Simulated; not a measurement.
`C=C[CH2][Ga]([CH2]C=C)[CH2]C=C` and `C=C[CH2][In]([CH2]C=C)[CH2]C=C` differ in one element.

PBE0-D4/def2-TZVP geometries, multiplicity 1. Each molecule was computed in one conformer, which needn't be the lowest.

Elements past krypton have def2 core potentials. Scalar relativity is left out up to krypton.

```
                                          property  `C=C[CH2][Ga]([CH2]C=C)[CH2]C=C`
                 LUMO energy (PBE/def2-TZVPP) / eV                             -1.36
             LUMO energy (ωB97M-V/def2-TZVPP) / eV                              1.30
             HOMO energy (ωB97M-V/def2-TZVPP) / eV                             -8.44
size of the dipole moment (ωB97M-V/def2-TZVPP) / D                              0.50
               HOMO energy (B3LYP/def2-TZVPP) / eV                             -6.14
               LUMO energy (B3LYP/def2-TZVPP) / eV                             -0.70
```

(1) Give the same properties after the change, and the shifts. (An estimate is asked.)

Results:

(1) The calculation gave: 
| property | `C=C[CH2][In]([CH2]C=C)[CH2]C=C` | shift |
| --- | --- | --- |
| LUMO energy (PBE/def2-TZVPP) / eV | -1.86 | -0.50 |
| LUMO energy (ωB97M-V/def2-TZVPP) / eV | 0.34 | -0.96 |
| HOMO energy (ωB97M-V/def2-TZVPP) / eV | -8.08 | 0.36 |
| size of the dipole moment (ωB97M-V/def2-TZVPP) / D | 1.21 | 0.71 |
| HOMO energy (B3LYP/def2-TZVPP) / eV | -5.84 | 0.30 |
| LUMO energy (B3LYP/def2-TZVPP) / eV | -1.35 | -0.65 |

With PBE0 the HOMO rises by 0.31 eV and the LUMO falls by 0.63 eV, so the gap narrows by about 0.94 eV. PBE moves the HOMO by 0.24 eV and ωB97M-V by 0.36 eV. Dipoles are sizes alone; their direction can turn.

B3LYP here is the variant with VWN-RPA as its local correlation; programs differ in this.

Positive LUMOs are unbound, so they and the gaps depend on the basis.

Wall-clock times of runs on species here (25 atoms): PBE0-D4/def2-TZVPP single point (2 runs), 3 to 3.1 s each; B97M-V/def2-TZVPP single point (2 runs), 3.8 to 4.2 s each; wB97M-V/def2-TZVPP single point (2 runs), 4.9 to 7.5 s each; PBE0-D4/def2-TZVP relaxation (2 runs), 80 s to 2.3 min each. They ran on one NVIDIA H100 GPU, with 4 threads of AMD EPYC 7R13. The hosts and some GPUs were shared, so the times are rough. The program was a development build.
